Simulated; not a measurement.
Calculated with an electronic-structure code (gas phase, PBE0-D4/def2-TZVP geometries, no zero-point term in ΔE). CCSD(T)/CBS adds triple-zeta CCSD(T) − MP2 to the extrapolated MP2 energy (def2 sets, frozen cores). This one scheme is used for every species. Functionals use def2-TZVPP. B3LYP here is the variant with VWN-RPA as its local correlation; programs differ in this. Each species was taken in one conformer, which may not be the lowest.

`C=CCCF` + `NBO` → `NBOCCF` + `C=C`  (substitution at a C–C bond)

`C=CCCF`:

Z-matrix (Å, degrees):
```
C
C 1 1.493
C 1 1.513 2 113.0
H 1 1.095 2 110.2 3 121.3
H 1 1.096 2 110.1 3 -120.7
C 2 1.325 1 124.6 3 -122.0
H 2 1.087 1 115.9 3 57.5
F 3 1.386 1 110.1 2 -63.4
H 3 1.094 1 111.2 2 55.7
H 3 1.094 1 111.0 2 177.6
H 6 1.084 2 121.6 1 179.7
H 6 1.086 2 121.5 1 -0.6
```

`NBO`:

Z-matrix (Å, degrees):
```
N
B 1 1.397
H 1 1.003 2 122.7
H 1 1.006 2 122.6 3 -180.0
O 2 1.371 1 118.7 3 -180.0
H 2 1.202 1 119.9 3 -0.0
H 5 0.957 2 112.5 1 -180.0
```

`NBOCCF`:

```xyz
13

N    -0.548   -1.632   -1.944
B    -0.610   -1.062   -0.670
O    -0.382    0.280   -0.538
C    -0.342    0.887    0.726
C     1.067    1.230    1.120
F     1.793    0.079    1.363
H    -0.712   -2.607   -2.106
H    -0.316   -1.102   -2.766
H    -0.878   -1.737    0.286
H    -0.785    0.236    1.488
H    -0.923    1.816    0.687
H     1.067    1.832    2.035
H     1.569    1.780    0.319
```

`C=C`:

Z-matrix (Å, degrees):
```
C
C 1 1.323
H 1 1.085 2 121.7
H 1 1.085 2 121.7 3 -180.0
H 2 1.085 1 121.7 3 -0.0
H 2 1.085 1 121.7 3 -180.0
```

```
             level  ΔE (kJ/mol)  difference from CCSD(T)/CBS
            PBE-D4         54.2                         -1.8
           PBE0-D4         55.8                         -0.2
          B3LYP-D4         49.2                         -6.8
           ωB97X-V         50.2                         -5.8
            B2PLYP         52.0                         -4.0
            r2SCAN         53.6                         -2.4
              PBE0         55.7                         -0.3
             B3LYP         48.6                         -7.4
     HF/def2-TZVPP         44.5                        -11.5
   CCSD/def2-TZVPP         53.1                         -2.9
CCSD(T)/def2-TZVPP         53.6                         -2.4
     HF/def2-QZVPP         44.5                        -11.5
    MP2/def2-QZVPP         62.5                          6.5
SCS-MP2/def2-QZVPP         57.1                          1.1
      HF/CBS(def2)         44.5                        -11.5
     MP2/CBS(def2)         63.5                          7.5
       CCSD(T)/CBS         56.0                            0
```

Largest T1 diagnostic among the species: 0.012.

In def2-TZVPP, CCSD(T) changes the Hartree–Fock value by +9.1 kJ/mol (the triples alone add +0.6 kJ/mol) and MP2 changes it by +16.7 kJ/mol.

CCSD(T)/CBS has its own doubt, a few kJ/mol and more with outer-core shells, so smaller differences from it don't rank the levels.

Wall times of runs on species here (6 to 13 atoms): PBE-D4/def2-TZVPP single point (4 runs), 0.65 to 2.4 s each on 2 to 4 threads; B3LYP-D4/def2-TZVPP single point (4 runs), 0.85 to 3.9 s each on 2 to 4 threads; wB97X-V/def2-TZVPP single point (4 runs), 1.5 to 7 s each on 2 to 4 threads; PBE0-D4/def2-TZVP relaxation (4 runs), 2.9 to 41 s each on 2 to 4 threads; MP2/def2-QZVPP single point (2 runs), 19 to 24 s each on 4 threads; CCSD(T)/def2-TZVPP single point (4 runs), 2.7 s to 4.7 min each on 2 to 4 threads. They ran on AMD EPYC 7R13 or Arm Neoverse V2 (where recorded). Some hosts were shared with other jobs. The program was a development build.
